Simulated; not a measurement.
Consider the ligand exchange at the Al–C bond: `C[CH2][Al]([OH])[OH]` + NH₃ → `[NH2][Al]([OH])[OH]` + ethane.

Gas-phase electronic energies from the program, PBE0-D4/def2-TZVP geometries. CCSD(T)/CBS adds triple-zeta CCSD(T) − MP2 to the extrapolated MP2 energy (def2 sets, frozen cores). This one scheme is used for every species. Functionals use def2-TZVPP. HSE06 is defined as in plane-wave codes. One conformer a species, not always the lowest.

```
           level  ΔE (kJ/mol)
           HSE06        -93.5
CCSD(T)/def2-SVP        -97.1
```

Problem. What does CCSD(T)/CBS give? (An estimate is asked.)

Solution. The calculation gave: -97.1 kJ/mol. The listed levels differ from it by 3.6, 0.0 kJ/mol.

Largest T1 diagnostic among the species: 0.011.

In def2-TZVPP, CCSD(T) changes the Hartree–Fock value by +16.5 kJ/mol (the triples alone add +2.9 kJ/mol) and MP2 changes it by +14.5 kJ/mol. The D4 term adds +3.3 kJ/mol with B3LYP and +2.1 kJ/mol with PBE0; it sums over pairs of atoms, weighted by their polarisabilities, and B3LYP, whose exchange is more repulsive, gets the larger term.

B3LYP here is the variant with VWN-RPA as its local correlation; programs differ in this.

CCSD(T)/CBS has its own doubt, a few kJ/mol and more with outer-core shells, so smaller differences from it don't rank the levels.

Wall-clock times of runs on species here (4 to 12 atoms): PBE0-D4/def2-TZVPP single point (4 runs), 0.46 to 3.1 s each; PBE0-D4/def2-TZVP vibrational analysis (4 runs), 7.5 s to 2.7 min each. They ran on 2 to 4 threads of AMD EPYC 7R13 or Arm Neoverse V1 (where recorded). Some hosts were shared, and the program was a development build.
